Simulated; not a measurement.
Reactions of CH₆ClNSSi, SMILES `N[SiH](S)CCl`.

Calculated with an electronic-structure code (gas phase, PBE0-D4/def2-TZVP geometries, no zero-point term in ΔE). CBS: MP2 limit from def2 TZ/QZ plus the TZ coupled-cluster correction, frozen cores. def2 core potentials past Kr. For Ge, Sn, Ta outer-core shells are correlated without core-valence functions, which leaves a few kJ/mol of doubt a bond. Scalar relativity is left out up to krypton. Each species was taken in one conformer, which may not be the lowest.

| reaction | MP2/CBS(def2) (eV) |
| --- | --- |
| `N[SiH](S)CCl` + `[F][GeH3]` → `S[SiH2]CCl` + `[NH2][GeH2][F]` | 0.41 |
| `N[SiH](S)CCl` + `CN[SiH2]Cl` → `CN[SiH](N)S` + `ClC[SiH2]Cl` | 0.04 |
| `N[SiH](S)CCl` + `CCCS` → `N[SiH2]CCl` + `SCCCS` | 1.32 |
| `N[SiH](S)CCl` + `COCF` → `COC(F)CCl` + `N[SiH2]S` | 0.31 |
| `N[SiH](S)CCl` + `BCC[SiH3]` → `N[SiH]([SiH3])S` + `BCCCCl` | 0.37 |
| `N[SiH](S)CCl` + `CC(C)Cl` → `CC(Cl)CCCl` + `N[SiH2]S` | 0.43 |
| `N[SiH](S)CCl` + `FC[SiH3]` → `N[SiH](F)CCl` + `[SiH3]CS` | -1.54 |
| `N[SiH](S)CCl` + `CC(C)Cl` → `N[SiH](S)Cl` + `CC(C)CCl` | -1.37 |
| `N[SiH](S)CCl` + `[CH3][Ta]([NH2])(=[O])[Cl]` → `C[SiH](S)CCl` + `[NH2][Ta]([NH2])(=[O])[Cl]` | -0.44 |
| `N[SiH](S)CCl` + `[F][SnH2][F]` → `N[SiH](F)S` + `[F][SnH2][CH2]Cl` | -0.78 |

Question: Give the CCSD(T)/CBS values in the same order. (An estimate is asked.)

Answer: Computed: 0.40, 0.03, 1.28, 0.27, 0.28, 0.41, -1.47, -1.32, -0.44, -0.77 eV.

Largest T1 diagnostic: 0.020, for `[NH2][Ta]([NH2])(=[O])[Cl]`.

Wall-clock times of runs on species here (5 to 14 atoms): PBE0-D4/def2-TZVP relaxation (29 runs), 7.5 s to 2.1 min each on 2 to 4 threads, plus one NVIDIA H100 GPU for one of the runs; PBE0-D4/def2-TZVP vibrational analysis (21 runs), 9.5 s to 5 min each on 2 to 4 threads, plus one NVIDIA H100 GPU for one of the runs. They ran on various AMD EPYC, Arm Neoverse and Intel Xeon processors (where recorded). Some hosts and some GPUs were shared, and the program was a development build.
